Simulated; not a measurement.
An input meant for P₂PtC₂N₂F₆⁻, that is cis-Pt(CN)2(PF3)2 with one electron more (charge -1, doublet; atoms displaced at random, 0.15 Å in each coordinate).

```yaml
crystal:
  periodic: [false, false, false]
  atoms:
    - {symbol: Pt, position_ang: [0.539754, 0.335101, 0.154772]}
    - {symbol: C, position_ang: [2.523445, 0.268883, 0.102791]}
    - {symbol: N, position_ang: [3.715101, 0.536950, 0.142959]}
    - {symbol: C, position_ang: [0.378870, 2.172631, -0.397327]}
    - {symbol: N, position_ang: [0.203522, 3.373454, -0.407678]}
    - {symbol: P, position_ang: [-1.764629, 0.473732, -0.172497]}
    - {symbol: F, position_ang: [-2.112529, 1.287349, 0.944096]}
    - {symbol: F, position_ang: [-2.569979, -0.643133, -0.073104]}
    - {symbol: F, position_ang: [-2.558760, 1.066763, -1.421692]}
    - {symbol: P, position_ang: [0.757294, -1.817683, -0.088520]}
    - {symbol: F, position_ang: [1.571314, -2.605747, -0.865805]}
    - {symbol: F, position_ang: [-0.506962, -2.668273, 0.093552]}
    - {symbol: F, position_ang: [1.371745, -2.842221, 1.077280]}
basis:
  gaussian: {orbitals: ANO-RCC-VTZP}
total_charge: -1
magnetization: {spin_polarized: true, initial_magnetization: 1}
hamiltonian: {xc: {name: r2SCANh}, dispersion: d3bjatm}
smearing: {width: 0.1}
output: {forces: true}
```

```sh
$ dft run in.yaml --threads 6 --pin off --events-out ev --progress --plain --max-ram 7833MiB
```

Q: Predict how the program answers.

A: The input was rejected before any iteration. The input holds a key that doesn't belong there.
```
Error: YAML parse error: error: line 22 column 1: unknown field `smearing`, expected one of crystal, accuracy, basis, kpoints, hamiltonian, magnetization, projection, total_charge, correlation, batch, efield, external_charges, scf, relax, neb, saddle, md, ramp, phonons, dielectric, real_time, elastic, magnetic_configurations, gw, evaluate, workflow, output, checkpoint, execution
20 | magnetization: {spin_polarized: true, initial_magnetization: 1}
21 | hamiltonian: {xc: {name: r2SCANh}, dispersion: d3bjatm}
22 | smearing: {width: 0.1}
23 | output: {forces: true}
```

The run behind this (13 atoms in its input) lasted 0.05 s of wall time on 6 threads of Intel Xeon at 2.5 GHz. The host was shared, so the time is rough. The program was a development build.
